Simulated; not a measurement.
Results of a calculation; reference values are marked as such.
Species: Cf2+. Configuration: [Rn] 5f10.

Level of theory: scalar-relativistic Kohn-Sham, Slater X-alpha with alpha = 0.945, spin-polarised, spherical densities, finite nucleus; open shells are filled with parallel spins first (spin-orbit coupling, left out, can overturn this in heavy ions); Fermi nuclear charge, rms radius 5.84 fm (estimated from 0.836 A^(1/3) + 0.57 fm) (a radial shooting solver on a logarithmic mesh with Libxc functionals).

Energy parts (Ry):
part                    energy
total              -66197.5643
kinetic             80005.6710
electron-nucleus  -169181.1564
Hartree             24414.6100
exchange            -1436.6890

Orbitals (lengths in bohr, moments of r in powers of bohr; r(90%) holds 90 % of the orbital's charge):
orbital,occ.,eigenvalue (Ry),<r^2>,r(90%),<r^4>,<r>
1s up,1,-9987.863,0.0002175,0.0231,1.384e-07,0.01239
1s down,1,-9987.864,0.0002175,0.0231,1.384e-07,0.01239
2s up,1,-1920.817,0.003215,0.0813,0.00001826,0.05189
2s down,1,-1920.814,0.003215,0.0813,0.00001826,0.05189
2p up,3,-1560.508,0.002977,0.0807,0.00001776,0.04923
2p down,3,-1560.505,0.002977,0.0807,0.00001776,0.04923
3s up,1,-497.1933,0.02058,0.197,0.0006398,0.1340
3s down,1,-497.1357,0.02058,0.197,0.0006398,0.1340
3p up,3,-398.4692,0.02263,0.209,0.0008008,0.1396
3p down,3,-398.4091,0.02263,0.209,0.0008008,0.1396
3d up,5,-320.8935,0.01893,0.197,0.0006221,0.1273
3d down,5,-320.8447,0.01892,0.197,0.0006220,0.1273
4s up,1,-132.7703,0.09338,0.411,0.01243,0.2877
4s down,1,-132.7283,0.09338,0.411,0.01243,0.2877
4p up,3,-100.4909,0.1107,0.450,0.01778,0.3123
4p down,3,-100.4514,0.1107,0.450,0.01776,0.3123
4d up,5,-70.86301,0.1195,0.476,0.02177,0.3225
4d down,5,-70.81909,0.1194,0.475,0.02173,0.3224
4f up,7,-40.51267,0.1135,0.480,0.02237,0.3126
4f down,7,-40.45162,0.1134,0.480,0.02229,0.3124
5s up,1,-31.41867,0.3837,0.825,0.2054,0.5859
5s down,1,-31.22452,0.3822,0.824,0.2039,0.5848
5p up,3,-21.09851,0.4924,0.941,0.3446,0.6624
5p down,3,-20.85885,0.4903,0.939,0.3418,0.6609
5d up,5,-11.02206,0.6650,1.11,0.6636,0.7654
5d down,5,-10.74750,0.6628,1.11,0.6613,0.7639
5f up,7,-1.82992,1.488,1.76,4.515,1.108
5f down,3,-1.56501,1.589,1.83,5.458,1.138
6s up,1,-5.62074,1.830,1.82,4.798,1.280
6s down,1,-5.37606,1.865,1.84,5.014,1.292
6p up,3,-3.16288,2.852,2.30,12.08,1.594
6p down,3,-2.98706,2.962,2.35,13.13,1.623

The highest occupied level is 5f down at -21.293 eV. Summed over all electrons, <r^2> = 50.70 bohr^2, which gives a Langevin (diamagnetic) susceptibility term of -40.2 x 10^-6 cm^3/mol. The spin density at the nucleus is -21.11 e/bohr^3 (1s 0.03, 2s -4.76, 3s -20.87, 4s 14.10, 5s -82.18, 6s 72.57). The density falls to 0.001 e/bohr^3 at r = 3.42 bohr. Spin moment in Bohr magnetons: 4.

The calculation behind this took 0.34 s on one thread (processor not recorded).
